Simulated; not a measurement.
All-electron atom: Co in [Ar] 3d7 4s2.

All-electron calculation, Dirac Kohn-Sham, PBE, spin-unpolarised, spherical densities, finite nucleus; open shells fill j = l - 1/2 first; Fermi nuclear charge, rms radius 3.7875 fm. Program: a radial shooting solver on a logarithmic mesh with Libxc functionals.

Energy parts (Ry):
total: -2786.36473
kinetic: 2828.23019
electron-nucleus: -6681.23848
Hartree: 1185.35602
exchange-correlation: -118.71246

Orbitals (lengths in bohr, moments of r in powers of bohr):
orbital,occ.,eigenvalue (Ry),<r>
1s1/2,2,-557.9443,0.05619
2s1/2,2,-66.04921,0.2553
2p1/2,2,-57.29456,0.2228
2p3/2,4,-56.20511,0.2259
3s1/2,2,-7.52229,0.7736
3p1/2,2,-4.91211,0.8096
3p3/2,4,-4.77593,0.8193
3d3/2,4,-0.60964,1.068
3d5/2,3,-0.59552,1.075
4s1/2,2,-0.40185,2.894

The highest occupied level is 4s1/2 at -5.467 eV. The electron density at the nucleus is 1.724e+04 e/bohr^3. Summed over all electrons, <r^2> = 37.12 bohr^2, which gives a Langevin (diamagnetic) susceptibility term of -29.4 x 10^-6 cm^3/mol.

Cost: the run behind this took 0.09 s of wall time on one thread (processor not recorded).
